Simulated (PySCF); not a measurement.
Several species in one continuum solvent.

Level: PBE0/pcSseg-1 in PySCF, non-relativistic, each on one gas-phase PBE0-D3(BJ)/def2-SVP geometry that isn't relaxed in the solvent. The solvent is an IEF-PCM continuum (cavity from Bondi-type radii × 1.2). Only the electrostatic response of the medium enters.

Problem. Order them by E(solvent) − E(gas) in chloroform (ε = 4.711), most negative first (kcal/mol).
A. `[CH3:1]/[CH:2]=[C:3](\[CH3:4])[CH2:5][SiH3:6]` with C2–C3–C5–Si6 -100°
B. `[CH3:1][SiH:2]1[CH2:3][CH2:4][CH2:5][CH2:6]1` with C1–Si2–C3–C4 107°, Si2–C3–C4–C5 35°, C3–C4–C5–C6 -50°, C4–C5–C6–Si2 38°
C. `[CH3:1][CH2:2][CH2:3][NH:4][CH2:5][CH2:6][CH3:7]` with C1–C2–C3–N4 178°, C2–C3–N4–C5 180°, C3–N4–C5–C6 180°, N4–C5–C6–C7 -178°
D. `[CH3:1][CH2:2][CH2:3][CH2:4][CH3:5]` with C1–C2–C3–C4 180°, C2–C3–C4–C5 180°
E. `[CH3:1][CH2:2][N:3]([CH2:4][CH3:5])[CH2:6][CH3:7]` with C1–C2–N3–C4 69°, C2–N3–C4–C5 150°, C2–N3–C6–C7 -60°

Solution. C (-2.1), E (-1.5), A (-1.1), B (-0.7), D (-0.4).

```json
{"SMILES": "CCCNCCC", "charge": "0", "ΔE (kcal/mol)": "-2.1", "polarisation term (kcal/mol)": "-2.2", "HOMO shift (eV)": "-0.03", "dipole gas (D)": "0.81", "dipole solvent (D)": "1.06", "atoms": "22"}
{"SMILES": "CCN(CC)CC", "charge": "0", "ΔE (kcal/mol)": "-1.5", "polarisation term (kcal/mol)": "-1.6", "HOMO shift (eV)": "-0.01", "dipole gas (D)": "0.53", "dipole solvent (D)": "0.72", "atoms": "22"}
{"SMILES": "C/C=C(\\C)C[SiH3]", "charge": "0", "ΔE (kcal/mol)": "-1.1", "polarisation term (kcal/mol)": "-1.2", "HOMO shift (eV)": "+0.06", "dipole gas (D)": "0.74", "dipole solvent (D)": "0.86", "atoms": "18"}
{"SMILES": "C[SiH]1CCCC1", "charge": "0", "ΔE (kcal/mol)": "-0.7", "polarisation term (kcal/mol)": "-0.7", "HOMO shift (eV)": "+0.08", "dipole gas (D)": "0.51", "dipole solvent (D)": "0.64", "atoms": "18"}
{"SMILES": "CCCCC", "charge": "0", "ΔE (kcal/mol)": "-0.4", "polarisation term (kcal/mol)": "-0.4", "HOMO shift (eV)": "+0.10", "dipole gas (D)": "0.06", "dipole solvent (D)": "0.07", "atoms": "17"}
```

The polarisation term is half the interaction of the solute with the induced surface charges.

Timing: 10 timed runs behind this (PBE0/pcSseg-1 NMR shielding; inputs of 17 to 22 atoms) took 21 to 85 s of wall time each (median 34 s), on one thread of various AMD EPYC and Intel Xeon processors (where recorded). Some hosts were shared with other jobs.
